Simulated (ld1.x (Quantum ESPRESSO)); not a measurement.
**PBE PAW dataset for N, scalar-relativistic all-electron reference.**

```
Element                 : N
Generator               : ld1.x (Quantum ESPRESSO) 7.5
Type                    : PAW
Functional              : PBE
Relativity              : scalar-relativistic
Frozen core             : [He]
Valence charge          : 5
Reference configuration : 2s2 2p2 (charge +1)
Partial waves           : 2s (bound): rcut 0.80, rcutus 1.05 bohr; 2s channel at -1.35 Ry: rcut 0.80, rcutus 1.05 bohr; 2p (bound): rcut 2.10, rcutus 2.80 bohr; 2p channel at -1.15 Ry: rcut 2.10, rcutus 2.80 bohr
Local potential         : all-electron potential smoothed inside 1.70 bohr (lloc = -1)
Core correction         : Bessel-smoothed model core inside 0.65 bohr
Augmentation charge     : BESSEL, radius 0.75 bohr
```

Calculated quality:

```
Cutoffs needed                            : 12 Ry and 25 Ry (the cutoffs (Ry, on a coarse ladder) from which the occupation-weighted sum of valence levels, in a spherical-Bessel basis at the reference potential, stays within 10 and 1 mRy of its value at 400 Ry)
Ghost test                                : no extra level below or beside the all-electron valence levels (s, p, d, f tested) (spherical-Bessel basis up to 400 Ry, 20 bohr box)
Configuration tests                       : test run stopped at test 1 of 7 (negative rho)
Lowest eigenvalue of the overlap operator : 0.07 (p channel)
```

Generation and tests took about 1.8 s on one core of a shared server CPU.
